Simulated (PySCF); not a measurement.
C₃H₇BO. Atoms are numbered in the order given.

```xyz
12

B      0.0569    -0.4560     0.0000
C     -0.7239    -1.8311     0.0000
H     -1.3892    -1.8869     0.8801
H     -1.3892    -1.8869    -0.8801
H     -0.0842    -2.7297     0.0000
C     -0.7113     0.9104     0.0000
C     -0.0933     2.1022     0.0000
H     -1.8097     0.9038     0.0000
H     -0.6389     3.0526     0.0000
H      1.0004     2.1660     0.0000
O      1.4201    -0.3952     0.0000
H      1.8364    -1.2655     0.0000
```
Charge 0, spin multiplicity 1.

Geometry optimised at B3LYP-D3(BJ)/def2-SVP. One conformer was computed; it need not be the lowest.

The numbers are results of M06-2X/def2-TZVP (PySCF), not measurements.

ESP charges are fitted to the potential on shells at 1.4 to 2.0 van der Waals radii. Atomic charges (e):

```tsv
atom	Löwdin	IAO	meta-Löwdin	Mulliken	ESP fit
B1	-0.70	0.43	0.35	0.30	0.73
C2	-0.27	___	-0.47	-0.51	-0.86
H3	0.15	0.16	0.13	0.16	0.20
H4	0.15	0.16	0.13	0.16	0.20
H5	0.13	0.13	0.10	0.12	0.18
C6	-0.14	___	-0.23	-0.27	-0.33
C7	-0.14	-0.24	-0.19	-0.24	-0.36
H8	0.15	___	0.11	0.12	0.14
H9	0.12	0.14	0.12	0.13	0.18
H10	0.13	0.15	0.12	0.14	0.19
O11	0.20	___	-0.51	-0.44	-0.69
H12	0.21	0.37	0.35	0.33	0.43
```

Problem. Some entries are withheld; supply them. (The exact figures need the calculation; the answer reports its results.)

Solution. 
- C2, IAO: -0.59
- C6, IAO: -0.30
- H8, IAO: 0.14
- O11, IAO: -0.54

Computed Mayer and Wiberg (Löwdin basis) orders of the bonds:
| bond | Mayer | Wiberg |
|---|---|---|
| B1–C2 | 1.02 | 1.30 |
| C2–H3 | 0.95 | 0.85 |
| C2–H4 | 0.95 | 0.85 |
| C2–H5 | 0.97 | 0.88 |
| B1–C6 | 1.03 | 1.18 |
| C6–C7 | 1.86 | 2.11 |
| C6–H8 | 0.96 | 0.81 |
| C7–H9 | 0.97 | 0.90 |
| C7–H10 | 0.96 | 0.88 |
| B1–O11 | 1.33 | 1.97 |
| O11–H12 | 0.87 | 0.94 |
